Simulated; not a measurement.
Reactions of C$_{3}$H$_{10}$OSi, SMILES `C[SiH](C)CO`.

Isolated molecules relaxed with PBE0-D4/def2-TZVP; ΔE leaves out vibrations. CCSD(T)/CBS adds triple-zeta CCSD(T) − MP2 to the extrapolated MP2 energy (def2 sets, frozen cores). This one scheme is used for every species. DFT in def2-TZVPP. Elements past krypton have def2 core potentials. For Ge, Sn outer-core shells are correlated without core-valence functions, which leaves a few kJ/mol of doubt a bond. Scalar relativity is left out up to krypton. One conformer a species, not always the lowest.

```csv
reaction,CCSD(T)/CBS(def2) (eV)
`C[SiH](C)CO` + `BO` → `BO[SiH](C)C` + CH₃OH,-1.19
`C[SiH](C)CO` + `[NH2][AlH2]` → `C[SiH](C)[NH][AlH2]` + CH₃OH,?
`C[SiH](C)CO` + H₂O → `OCO` + `C[SiH2]C`,0.30
`C[SiH](C)CO` + `[OH][SnH3]` → `OC[O][SnH3]` + `C[SiH2]C`,0.33
`C[SiH](C)CO` + `Cl[SiH2][NH][GeH3]` → `C[SiH](C)[N]([GeH3])[SiH2]Cl` + CH₃OH,-0.95
`C[SiH](C)CO` + `BN[SiH2]C` → `BN([SiH2]C)[SiH](C)C` + CH₃OH,?
```

Task: Fill in the missing values. (An estimate is asked.)

Result: The calculation gave: `C[SiH](C)CO` + `[NH2][AlH2]` → `C[SiH](C)[NH][AlH2]` + CH₃OH: -0.82 eV; `C[SiH](C)CO` + `BN[SiH2]C` → `BN([SiH2]C)[SiH](C)C` + CH₃OH: -0.77 eV.

Largest T1 diagnostic: 0.014, for `BO`.

Wall times of runs on species here: PBE0-D4/def2-TZVP vibrational analysis (8 runs), 0.8 s to 3.8 min each. They ran on 2 to 4 threads of Arm Neoverse V1 (where recorded). Some shared hosts; development build.
